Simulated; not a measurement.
Valence configurations of Am (all share [Rn]). Calculated with a radial shooting solver on a logarithmic mesh with Libxc functionals: non-relativistic Kohn-Sham, PBE, spin-polarised, spherical densities, point nucleus; open shells are filled with parallel spins first (spin-orbit coupling, left out, can overturn this in heavy ions); relativity is left out, which matters for an element this heavy. Energies are relative to 5f7 7s2; eigenvalues in eV for spin up.

valence,E (eV),moment (Bohr magnetons),e(5f),e(6d),e(7p),e(7s)
5f7 7s2,0.000,7,-10.834,-,-,-3.331
5f7 6d0.5 7s1.5,0.069,8,-9.811,-2.455,-,-3.139
5f7 6d1 7s1,0.075,9,-8.839,-1.973,-,-2.909
5f7 6d2,1.143,9,-7.471,-1.173,-,-
5f7 7s1 7p1,1.329,9,-11.643,-,-2.058,-4.096
5f7 7p2,3.370,9,-12.611,-,-2.450,-
5f6.5 6d0.5 7s2,4.320,7,-12.985,-3.577,-,-3.535
5f6 6d1 7s2,9.408,7,-15.113,-4.169,-,-3.704
5f6 7s2 7p1,12.587,7,-18.283,-,-2.492,-4.962
5f5 7s2 7p2,31.679,7,-25.863,-,-3.426,-6.402

NIST lists [Rn] 5f7 7s2 as the ground configuration; this level of theory agrees among the configurations tried. The energies are those of spherical high-spin densities, not of single terms. Relativity is left out, which favours d and f over s occupation in heavy atoms.

Time and hardware: 10 timed runs behind this took 0.36 to 0.4 s of wall time each (median 0.38 s), on one thread (processor not recorded).
